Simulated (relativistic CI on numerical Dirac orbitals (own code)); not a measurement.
Calculated levels, Lr LIV

Method of calculation: Dirac-Coulomb-Breit CI, separate exchange-only KLI orbitals for each configuration, a model potential for QED, unscaled Slater integrals (own radial code, finite nucleus).

Configurations in the expansion (outside the closed core [Ar] 3d10): 4s2 4p6 4d10 4f4, 4s2 4p6 4d9 4f5, 4s2 4p6 4d10 4f3 5s, 4s2 4p5 4d10 4f5, 4s2 4p6 4d10 4f3 5p, 4s2 4p6 4d10 4f2 5s2, 4s 4p6 4d10 4f5, 4s2 4p6 4d9 4f4 5s, 4s2 4p6 4d10 4f2 5s 5p, 4s2 4p6 4d10 4f3 5d, 4s2 4p6 4d9 4f3 5s2, 4s2 4p6 4d10 4f2 5p2, 4s2 4p6 4d10 4f2 5s 5d, 4s2 4p6 4d10 4f3 5f, 4p6 4d10 4f6, 4s2 4p6 4d10 4f2 5p 5d, 4s2 4p6 4d10 4f3 5g, 4s2 4p6 4d10 4f3 6s, 4s2 4p5 4d10 4f3 5s2, 4s2 4p6 4d10 4f3 6d. Levels of other configurations are missing.

The lowest level is 4s2 4p6 4d10 4f4 3H_4, with 39 % of that term; Hund's rules for 4s2 4p6 4d10 4f4 give 5I with J = 4, of which the calculation keeps J, while another term leads.

```tsv
No.	Configuration	Term	J	E (cm⁻¹)	%	Next component (%)	Lifetime (s)
1	4s2 4p6 4d10 4f4	3H	4	0	39	38 5I	
2	4s2 4p6 4d10 4f4	3F	2	55970	38	17 3D	1.72e+01
3	4s2 4p6 4d10 4f4	3P	0	175735	59	28 5D	8.44e-02
4	4s2 4p6 4d10 4f4	5I	5	184611	68	26 3H	4.46e-06
5	4s2 4p6 4d10 4f4	5I	4	216922	35	19 3G	5.54e-06
6	4s2 4p6 4d10 4f4	5F	1	230333	59	35 3D	9.62e-06
7	4s2 4p6 4d10 4f4	3K	6	233011	43	28 5I	4.40e-04
8	4s2 4p6 4d10 4f4	3L	7	241175	37	34 3K	1.31e-01
9	4s2 4p6 4d10 4f4	3G	3	245365	46	22 5F	1.34e-05
10	4s2 4p6 4d10 4f4	3M	8	246598	34	27 1L	8.03e-01
11	4s2 4p6 4d10 4f4	5G	2	249500	40	16 3D	1.03e-05
12	4s2 4p6 4d10 4f4	5G	3	257151	37	32 3F	4.33e-06
13	4s2 4p6 4d10 4f4	3P	2	269116	30	20 5S	2.71e-05
14	4s2 4p6 4d10 4f4	3I	5	290012	24	24 3G	4.68e-05
15	4s2 4p6 4d10 4f4	3F	4	323945	28	24 1G	6.82e-05
16	4s2 4p6 4d10 4f4	5D	1	349925	60	40 3P	6.76e-06
17	4s2 4p6 4d10 4f4	5G	4	371436	22	19 3H	3.22e-05
18	4s2 4p6 4d10 4f4	3H	6	376033	31	23 1I	1.15e-04
19	4s2 4p6 4d10 4f4	5I	6	400471	58	28 3K	2.40e-06
20	4s2 4p6 4d10 4f4	3G	5	400664	26	22 3H	4.49e-05
21	4s2 4p6 4d10 4f4	3F	3	404358	26	23 5D	6.37e-05
22	4s2 4p6 4d10 4f4	5D	2	404486	36	15 3F	3.22e-05
23	4s2 4p6 4d10 4f4	5I	7	426591	48	34 3L	4.52e-06
24	4s2 4p6 4d10 4f4	3M	8	438836	39	31 3K	5.07e-06
25	4s2 4p6 4d10 4f4	3H	4	447448	27	20 5F	2.30e-06
26	4s2 4p6 4d10 4f4	3G	5	450735	19	18 5I	3.12e-06
27	4s2 4p6 4d10 4f4	5F	2	456371	58	33 1D	2.89e-06
28	4s2 4p6 4d10 4f4	3G	3	460027	44	27 5F	3.15e-06
29	4s2 4p6 4d10 4f4	3P	1	470241	62	26 5F	4.33e-06
30	4s2 4p6 4d10 4f4	3M	9	474194	73	27 3L	6.76e-06
```

Energies count from the lowest computed level; lifetimes are radiative, by E1, M1, E2, M2 decay to levels of this space only.

The mean weight of the leading LS term, summed over parents, in these 30 levels is 41 %, and that of the leading jj configuration (from the same eigenvectors) 95 %, so jj coupling describes them better and the LS labels are nominal.

At this charge energies of transitions that change n are usually good to better than 1 %, and those within a shell (Δn = 0) to a few per cent.

LS names give the leading component of a level, which can be under half, so a name can repeat, a term be missing and a line seem to break the LS rules.

Run time: the calculation behind this took 12 s of wall time on one thread (processor not recorded).
